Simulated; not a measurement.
Start from `CO[SiH]1[CH2][Al]1[F]` and change one atom or group to get `[F][Al]1[CH2][SiH2]1`.

PBE0-D4/def2-TZVP geometries, multiplicity 1. Each molecule was computed in one conformer, which needn't be the lowest.

```
                                      property  `CO[SiH]1[CH2][Al]1[F]`
zero-point energy (PBE0-D4/def2-TZVP) / kJ/mol                    207.5
         LUMO energy (ωB97M-V/def2-TZVPP) / eV                     0.38
            LUMO energy (PBE0/def2-TZVPP) / eV                    -1.35
          HOMO–LUMO gap (PBE0/def2-TZVPP) / eV                     4.82
           HOMO–LUMO gap (PBE/def2-TZVPP) / eV                     3.03
             LUMO energy (PBE/def2-TZVPP) / eV                    -2.13
```

Question: What does the change do to each property? (Best estimate.)

Answer: the program gave:
```
                                      property  `[F][Al]1[CH2][SiH2]1`  shift
zero-point energy (PBE0-D4/def2-TZVP) / kJ/mol                   115.0  -92.5
         LUMO energy (ωB97M-V/def2-TZVPP) / eV                    0.23  -0.15
            LUMO energy (PBE0/def2-TZVPP) / eV                   -1.49  -0.14
          HOMO–LUMO gap (PBE0/def2-TZVPP) / eV                    4.89   0.07
           HOMO–LUMO gap (PBE/def2-TZVPP) / eV                    3.10   0.07
             LUMO energy (PBE/def2-TZVPP) / eV                   -2.27  -0.14
```

With PBE0 the HOMO falls by 0.21 eV and the LUMO falls by 0.14 eV, so the gap widens by about 0.07 eV. PBE moves the HOMO by -0.21 eV and ωB97M-V by -0.22 eV. The zero-point energy changes by -92.5 kJ/mol with -12 modes.

Positive LUMOs are unbound, so they and the gaps depend on the basis.

Wall-clock times of runs on species here (8 to 12 atoms): PBE0-D4/def2-TZVPP single point (2 runs), 1.6 to 6 s each; B97M-V/def2-TZVPP single point (2 runs), 4.4 to 16 s each; wB97M-V/def2-TZVPP single point (2 runs), 6 to 20 s each; PBE0-D4/def2-TZVP relaxation (2 runs), 18 to 53 s each; PBE0-D4/def2-TZVP vibrational analysis (2 runs), 54 s to 4.7 min each. They ran on 2 to 4 threads of Arm Neoverse V1 or Intel Xeon 6975P-C. The hosts were shared, and the program was a development build.
